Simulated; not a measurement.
Reactions of CH₄BBrOS, SMILES `COB(S)Br`.

Gas-phase electronic energies from the program, PBE0-D4/def2-TZVP geometries. CCSD(T)/CBS is the MP2 limit (def2-TZVPP, def2-QZVPP) plus CCSD(T) − MP2 in def2-TZVPP, frozen cores. This one scheme is used for every species. Open shells (•) are unrestricted, without spin–orbit coupling. For Br outer-core shells are correlated without core-valence functions, which leaves a few kJ/mol of doubt a bond. Scalar relativity is left out up to krypton. Each species was taken in one conformer, which may not be the lowest.

(1) Order these by ΔE at CCSD(T)/CBS, lowest first. (Estimate.)
A. `COB(S)Br` + H₂S → `SB(S)Br` + CH₃OH
B. `COB(S)Br` + NH₃ → `COB(N)S` + HBr
C. `COB(S)Br` + NH₃ → `NB(S)Br` + CH₃OH
D. `COB(S)Br` + ethane → `CCB(S)Br` + CH₃OH
E. `COB(S)Br` + H₂O → `COB(O)S` + HBr
F. `COB(S)Br` + H₂O → `COB(O)Br` + H₂S
G. `COB(S)Br` + H–F → `COB(F)Br` + H₂S
H. `COB(S)Br` → `S[B]Br`• + `C[O]`•

Largest T1 diagnostic: 0.019, for `C[O]`•.

Answers

(1) G (-67.3 kJ/mol), F (-58.0 kJ/mol), E (-40.9 kJ/mol), B (-12.1 kJ/mol), C (+17.9 kJ/mol), A (+59.7 kJ/mol), D (+119.7 kJ/mol), H (+576.5 kJ/mol).

Wall-clock times of runs on species here (2 to 11 atoms): PBE0-D4/def2-TZVPP single point (17 runs), 0.15 to 4.5 s each; PBE0-D4/def2-TZVP vibrational analysis (15 runs), 0.8 s to 3.9 min each. They ran on 2 to 4 threads of AMD EPYC 7R13 or Arm Neoverse V1 (where recorded). Some hosts were shared with other jobs. The program was a development build.
